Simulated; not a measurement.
Two members of one family (BMe2(chelate)), computed with an electronic-structure code in the gas phase. Binding counts from free atoms in the multiplicity of their measured ground term, without zero-point energy. A dash marks a value that wasn't run or was left out as unsound. The structures are stationary points that may keep the symmetry of their start. Remarks come from the PBE and PBE0 runs and from stability tests at other levels; not every state was tested. HOMO above LUMO (over both spins in singlets and doublets, within one spin in higher multiplets; at PBE or PBE0), or a gap under 0.15 eV within one spin, warns that the state may not be the lowest or that an electron is smeared out.

First: BMe2(trop) (singlet, charge 0, PBE-D4/def2-SVP geometry).

| atom | x (Å) | y (Å) | z (Å) |
| --- | --- | --- | --- |
| B1 | 0.853 | -1.500 | -0.782 |
| C2 | 0.340 | -2.993 | -0.481 |
| H3 | -0.530 | -3.018 | 0.209 |
| H4 | 1.148 | -3.601 | -0.024 |
| H5 | 0.038 | -3.502 | -1.420 |
| C6 | 2.109 | -1.317 | -1.765 |
| H7 | 2.388 | -0.252 | -1.914 |
| H8 | 1.893 | -1.749 | -2.764 |
| H9 | 3.001 | -1.845 | -1.368 |
| O10 | 1.121 | -0.750 | 0.568 |
| C11 | 0.295 | 0.238 | 0.719 |
| C12 | 0.333 | 1.073 | 1.857 |
| C13 | -0.487 | 2.167 | 2.154 |
| C14 | -1.549 | 2.725 | 1.420 |
| C15 | -2.054 | 2.306 | 0.176 |
| C16 | -1.653 | 1.250 | -0.647 |
| C17 | -0.613 | 0.319 | -0.427 |
| O18 | -0.344 | -0.619 | -1.281 |
| H19 | 1.114 | 0.805 | 2.585 |
| H20 | -0.264 | 2.665 | 3.112 |
| H21 | -2.044 | 3.597 | 1.875 |
| H22 | -2.898 | 2.900 | -0.212 |
| H23 | -2.197 | 1.100 | -1.593 |

```json
{"level": "PBE-D4/def2-SVP", "HOMO (eV)": "-5.36", "LUMO (eV)": "-3.13", "gap (eV)": "2.23", "vertical IE (eV)": "–", "vertical triplet (eV)": "–", "binding per atom (eV)": "5.07"}
{"level": "PBE-D4/def2-TZVP", "HOMO (eV)": "-5.46", "LUMO (eV)": "-3.20", "gap (eV)": "2.26", "vertical IE (eV)": "7.77", "vertical triplet (eV)": "2.19", "binding per atom (eV)": "4.99"}
{"level": "r2SCAN-D4/def2-TZVP", "HOMO (eV)": "-5.63", "LUMO (eV)": "-3.13", "gap (eV)": "2.50", "vertical IE (eV)": "–", "vertical triplet (eV)": "2.11", "binding per atom (eV)": "4.85"}
{"level": "PBE0-D4/def2-SVP", "HOMO (eV)": "-6.38", "LUMO (eV)": "-2.48", "gap (eV)": "3.91", "vertical IE (eV)": "–", "vertical triplet (eV)": "–", "binding per atom (eV)": "4.95"}
{"level": "PBE0-D4/def2-TZVP", "HOMO (eV)": "-6.43", "LUMO (eV)": "-2.50", "gap (eV)": "3.93", "vertical IE (eV)": "7.96", "vertical triplet (eV)": "2.16", "binding per atom (eV)": "4.87"}
```

Remarks: gap within one spin near zero at PBE or PBE0 (triplet).

Second: BMe2(dmap) (singlet, charge 0, PBE-D4/def2-SVP geometry).

```xyz
28

B    -0.057   -0.455    0.932
C     1.426   -0.096    1.499
H     2.196    0.163    0.739
H     1.802   -1.010    2.007
H     1.434    0.708    2.268
C    -1.160   -0.609    2.100
H    -2.144   -0.979    1.744
H    -1.328    0.329    2.674
H    -0.795   -1.353    2.839
O    -0.111   -1.560   -0.036
C     0.272   -1.182   -1.335
C     1.611   -1.785   -1.764
C     0.289    0.371   -1.370
N    -0.520    0.810   -0.198
C    -0.191    2.180    0.238
C    -1.965    0.705   -0.502
H    -0.507   -1.548   -2.052
H     1.557   -2.890   -1.706
H     1.869   -1.504   -2.807
H     2.425   -1.446   -1.092
H     1.317    0.756   -1.228
H    -0.114    0.798   -2.312
H    -0.474    2.923   -0.537
H     0.892    2.254    0.441
H    -0.741    2.401    1.171
H    -2.207   -0.349   -0.729
H    -2.549    1.017    0.382
H    -2.228    1.353   -1.365
```

Task: What does the change do? Estimate second minus first.

Result: 
```tsv
level	Δ HOMO (eV)	Δ LUMO (eV)	Δ gap (eV)	Δ vertical IE (eV)	Δ vertical triplet (eV)	Δ binding per atom (eV)
PBE-D4/def2-SVP	0.60	3.46	2.86	–	–	-0.80
PBE-D4/def2-TZVP	0.48	3.10	2.62	0.11	3.45	-0.77
r2SCAN-D4/def2-TZVP	0.38	3.63	3.26	–	3.94	-0.71
PBE0-D4/def2-SVP	0.12	3.68	3.56	–	–	-0.74
PBE0-D4/def2-TZVP	0.01	3.20	3.19	0.23	4.13	-0.71
```

Wall times with 23 to 28 atoms in the input: PBE-D4/def2-SVP single point (2 runs), 3.9 to 5 s each; PBE0-D4/def2-SVP single point (2 runs), 6 to 11 s each; PBE-D4/def2-TZVP single point (7 runs), 8 to 65 s each; PBE-D4/def2-SVP relaxation (2 runs), 19 to 26 s each; r2SCAN-D4/def2-TZVP single point (4 runs), 12 s to 2 min each; PBE0-D4/def2-TZVP single point (7 runs), 15 s to 5.8 min each. They ran on 4 threads of Arm Neoverse V1 or Intel Xeon Platinum 8259CL. Launch command: `dft run in.yaml --threads 4 --pin off --events-out ev --progress --plain --max-ram 6963MiB`. Each time covers all that its run computed. The hosts were shared, and the program was a development build.
